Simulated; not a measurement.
Results of a calculation; reference values are marked as such.
Task: Lr, configuration [Rn] 5f14 7s1.75 7p1 6d0.25 (fractional occupations, a model configuration). Level of theory: Dirac Kohn-Sham, PBE, spin-unpolarised, spherical densities, point nucleus; open shells fill j = l - 1/2 first (a radial shooting solver on a logarithmic mesh with Libxc functionals). Some entries of the table are withheld. Estimate them.

| orbital | occ. | eigenvalue (eV) | r(max) (bohr) |
|---|---|---|---|
| 1s1/2 | 2 | -153849.3 | 0.006450 |
| 2s1/2 | 2 | -30054.18 | 0.04032 |
| 2p1/2 | 2 | (1) | 0.02769 |
| 2p3/2 | 4 | (2) | 0.03820 |
| 3s1/2 | 2 | -7846.843 | 0.1148 |
| 3p1/2 | 2 | -7398.136 | 0.1056 |
| 3p3/2 | 4 | -5774.190 | 0.1261 |
| 3d3/2 | 4 | -5107.781 | (3) |
| 3d5/2 | 6 | -4804.356 | (4) |
| 4s1/2 | 2 | -2125.471 | 0.2545 |
| 4p1/2 | 2 | -1917.911 | 0.2498 |
| 4p3/2 | 4 | -1471.227 | 0.2882 |
| 4d3/2 | 4 | -1155.723 | 0.2746 |
| 4d5/2 | 6 | -1078.143 | 0.2850 |
| 4f5/2 | 6 | -662.4393 | 0.2365 |
| 4f7/2 | 8 | -640.5134 | 0.2409 |
| 5s1/2 | 2 | -498.1384 | 0.5147 |
| 5p1/2 | 2 | (5) | 0.5242 |
| 5p3/2 | 4 | (6) | 0.5999 |
| 5d3/2 | 4 | -169.0330 | 0.6309 |
| 5d5/2 | 6 | -151.7335 | 0.6541 |
| 6s1/2 | 2 | -72.1153 | 1.072 |
| 6p1/2 | 2 | -45.8452 | 1.157 |
| 6p3/2 | 4 | -27.3721 | 1.379 |
| 5f5/2 | 6 | -14.4954 | 0.7561 |
| 5f7/2 | 8 | -11.8457 | 0.7725 |
| 7s1/2 | 1.75 | -6.0117 | 2.861 |
| 6d3/2 | 0.25 | -2.7506 | 1.964 |
| 7p1/2 | 1 | -2.3388 | (7) |
| 6d5/2 | 0 | -2.0196 | 2.139 |
| 7p3/2 | 0 | -1.3494 | (8) |

Result: 
(1) 2p1/2 eigenvalue (eV): -29054.77
(2) 2p3/2 eigenvalue (eV): -22208.45
(3) 3d3/2 r(max) (bohr): 0.09608
(4) 3d5/2 r(max) (bohr): 0.1013
(5) 5p1/2 eigenvalue (eV): -411.4278
(6) 5p3/2 eigenvalue (eV): -292.8248
(7) 7p1/2 r(max) (bohr): 3.685
(8) 7p3/2 r(max) (bohr): 4.592

Cost: the run behind this took 0.27 s of wall time on one thread (processor not recorded).
